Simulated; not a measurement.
All-electron atom: Th LXV in [Ar] 3d8 (the NIST ground configuration). Calculated with a radial shooting solver on a logarithmic mesh with Libxc functionals: non-relativistic Kohn-Sham, LB94 model potential, spin-polarised, spherical densities, point nucleus; open shells are filled with parallel spins first (spin-orbit coupling, left out, can overturn this in heavy ions); relativity is left out, which matters for an element this heavy.

Unscreened Slater integrals over Kohn-Sham orbitals (eV). They are taken over the spin-up orbitals. Empty in this configuration: 4s.

integral,value
"F0(3d,3d)",177.84
"F2(3d,3d)",92.168
"F4(3d,3d)",59.673
"F0(3d,3p)",161.75
"F2(3d,3p)",77.117
"G1(3d,3p)",79.258
"G3(3d,3p)",53.797
"F0(3d,3s)",155.94
"G2(3d,3s)",55.707
"F0(3d,4s)",96.773
"G2(3d,4s)",8.8574
"F0(3p,3p)",152.36
"F2(3p,3p)",76.855
"F0(3p,3s)",147.59
"G1(3p,3s)",93.986
"F0(3p,4s)",94.271
"G1(3p,4s)",10.036
"F0(3s,3s)",143.75
"F0(3s,4s)",93.130
"G0(3s,4s)",7.5350
"F0(4s,4s)",76.581

Derived for the open shells (J is the average intra-shell exchange parameter used in DFT+U). 3d: Racah B = F2/49 - 5 F4/441 = 1.204 eV, C = 35 F4/441 = 4.736 eV, C/B = 3.93, F4/F2 = 0.647, J = (F2 + F4)/14 = 10.85 eV.

Cost: the calculation behind this took 0.12 s of wall time on one thread (processor not recorded).
